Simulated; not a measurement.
Ionisation of the actinium ion Ac3+, [Rn], to [Hg] 6p5 as the strength of local exchange is varied. Calculated with a radial shooting solver on a logarithmic mesh with Libxc functionals: Dirac Kohn-Sham, Slater X-alpha exchange (alpha = 2/3 is LDA exchange), no correlation, spin-unpolarised, spherical densities, point nucleus.

| alpha | E(Ac3+) (hartree) | exchange (hartree) | IE (eV) | -e of the level emptied (eV) | <r> of it (bohr) |
|---|---|---|---|---|---|
| 0.631 | -25739.4812 | -404.0949 | 45.385 | 37.471 (6p3/2) | 2.005 |
| 0.65 | -25751.6517 | -416.4559 | 45.719 | 37.780 (6p3/2) | 1.999 |
| 0.667 | -25762.5459 | -427.5254 | 46.018 | 38.058 (6p3/2) | 1.994 |
| 0.83 | -25867.2316 | -534.1212 | 48.941 | 40.773 (6p3/2) | 1.950 |
| 0.944 | -25940.6946 | -609.1668 | 51.038 | 42.726 (6p3/2) | 1.920 |
| 0.95 | -25944.5667 | -613.1279 | 51.149 | 42.830 (6p3/2) | 1.919 |
| 0.962 | -25952.3126 | -621.0533 | 51.373 | 43.038 (6p3/2) | 1.916 |

NIST Atomic Spectra Database: 45 +/- 1.4 eV (semi-empirical). The central value is not met in this range of alpha. Spin polarisation and multiplet splitting are left out, so open shells lie too high by an amount that depends on their filling. Sharing an open shell by 2j + 1 raises it above the true ground level by a part of the spin-orbit splitting, which enters the differences from NIST.

Beside tabulated values, note that spin-unpolarised runs miss the spin-polarisation part of the exchange energy of open shells.

Cost: 14 timed runs behind this needed 0.24 to 0.27 s of wall time each (median 0.26 s), on one thread (processor not recorded).
